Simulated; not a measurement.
Program: an electronic-structure code. Geometries: PBE0-D4/def2-TZVP. ΔE: electronic, gas phase. CCSD(T)/CBS is the MP2 limit (def2-TZVPP, def2-QZVPP) plus CCSD(T) − MP2 in def2-TZVPP, frozen cores. This one scheme is used for every species. DFT in def2-TZVPP. B3LYP here is the variant with VWN-RPA as its local correlation; programs differ in this. HSE06 is defined as in plane-wave codes. def2 core potentials past Kr. For Sn outer-core shells are correlated without core-valence functions, which leaves a few kJ/mol of doubt a bond. One conformer a species, not always the lowest.

`CB1CN1` + `C[S][Sn][OH]` → `C[O][Sn][S]C` + `B1CN1`  (substitution at a C–B bond)

`CB1CN1`:

```xyz
10

C    -0.518   -0.365   -1.470
B    -0.079    0.016   -0.035
C     0.955    0.086    1.138
N    -0.428    0.581    1.138
H     0.140    0.108   -2.204
H    -0.416   -1.444   -1.621
H    -1.548   -0.081   -1.694
H     1.164   -0.778    1.770
H     1.742    0.840    1.165
H    -1.013    1.036    1.812
```

`C[S][Sn][OH]`:

Z-matrix (Å, degrees):
```
C
S 1 1.814
H 1 1.091 2 111.4
H 1 1.090 2 107.3 3 -118.3
H 1 1.091 2 111.4 3 123.4
Sn 2 2.440 1 105.4 3 -61.2
O 6 1.980 2 98.8 1 -0.1
H 7 0.961 6 117.2 2 -0.2
```

`C[O][Sn][S]C`:

```xyz
11

C     1.482   -0.700    0.219
O     0.995   -0.452    1.508
Sn   -0.032    1.054    2.272
S    -1.365    1.768    0.357
C    -1.464    0.375   -0.804
H     2.559   -0.897    0.269
H     1.002   -1.585   -0.216
H     1.326    0.141   -0.467
H    -0.799    0.538   -1.651
H    -2.492    0.324   -1.163
H    -1.212   -0.568   -0.323
```

`B1CN1`:

Cartesian coordinates in Å:
```
B -0.264 -0.648 -0.650
C -0.399 0.546 0.347
N 0.804 -0.240 0.052
H -0.652 -1.425 -1.454
H -0.405 1.580 0.001
H -0.838 0.416 1.336
H 1.754 -0.230 0.368
```

| level | ΔE (kJ/mol) | difference from CCSD(T)/CBS |
| --- | --- | --- |
| LDA (SPW92) | 118.8 | 3.6 |
| PBE-D4 | 115.4 | 0.2 |
| BLYP-D4 | 106.0 | -9.2 |
| r2SCAN-D4 | 118.1 | 2.9 |
| B97M-V | 119.9 | 4.7 |
| PBE0-D4 | 118.0 | 2.8 |
| r2SCANh-D4 | 118.9 | 3.7 |
| r2SCAN0-D4 | 119.9 | 4.7 |
| HSE06-D4 | 118.0 | 2.8 |
| BHLYP-D4 | 110.1 | -5.1 |
| CAM-B3LYP-D4 | 111.2 | -4.0 |
| ωB97X-V | 112.2 | -3.0 |
| ωB97M-V | 116.6 | 1.4 |
| B2PLYP | 114.9 | -0.3 |
| PBE | 118.3 | 3.1 |
| revPBE | 119.0 | 3.8 |
| BLYP | 111.7 | -3.5 |
| PBE0 | 120.7 | 5.5 |
| B3LYP | 114.0 | -1.2 |
| r2SCANh | 119.9 | 4.7 |
| r2SCAN0 | 121.0 | 5.8 |
| HSE06 | 120.7 | 5.5 |
| BHLYP | 114.3 | -0.9 |
| CAM-B3LYP | 114.1 | -1.1 |
| LC-ωPBE | 121.8 | 6.6 |
| HF/def2-SVP | 99.3 | -15.9 |
| MP2/def2-SVP | 109.9 | -5.3 |
| CCSD/def2-SVP | 103.0 | -12.2 |
| CCSD(T)/def2-SVP | 101.9 | -13.3 |
| HF/def2-TZVPP | 109.2 | -6.0 |
| MP2/def2-TZVPP | 119.8 | 4.6 |
| SCS-MP2/def2-TZVPP | 113.6 | -1.6 |
| CCSD/def2-TZVPP | 115.2 | 0.0 |
| CCSD(T)/def2-TZVPP | 114.4 | -0.8 |
| HF/def2-QZVPP | 108.7 | -6.5 |
| MP2/def2-QZVPP | 120.0 | 4.8 |
| SCS-MP2/def2-QZVPP | 114.2 | -1.0 |
| HF/CBS(def2) | 108.6 | -6.6 |
| MP2/CBS(def2) | 120.6 | 5.4 |
| CCSD/CBS(def2) | 116.0 | 0.8 |
| CCSD(T)/CBS | 115.2 | 0 |

Largest T1 diagnostic among the species: 0.016.

The D4 term adds −4.7 kJ/mol with B3LYP and −2.7 kJ/mol with PBE0; it sums over pairs of atoms, weighted by their polarisabilities, and B3LYP, whose exchange is more repulsive, gets the larger term. In def2-TZVPP, CCSD(T) changes the Hartree–Fock value by +5.2 kJ/mol (the triples alone add −0.8 kJ/mol) and MP2 changes it by +10.6 kJ/mol.

CCSD(T)/CBS has its own doubt, a few kJ/mol and more with outer-core shells, so smaller differences from it don't rank the levels.

Wall-clock times of runs on species here (7 to 11 atoms): BLYP-D4/def2-TZVPP single point (4 runs), 0.9 to 5.5 s each on 2 to 4 threads; LC-wPBE/def2-TZVPP single point (3 runs), 1 to 6.5 s each on 2 threads; B3LYP-D4/def2-TZVPP single point (4 runs), 1.2 to 10 s each on 2 to 4 threads; wB97X-V/def2-TZVPP single point (4 runs), 2.4 to 16 s each on 2 to 4 threads; MP2/def2-QZVPP single point (3 runs), 3.8 to 26 s each on 2 to 4 threads, plus one NVIDIA H100 GPU for one of the runs; CCSD(T)/def2-QZVPP single point, 8.6 min on 2 threads. They ran on various Arm Neoverse and Intel Xeon processors (where recorded). Some hosts and some GPUs were shared, so the times are rough. The program was a development build.
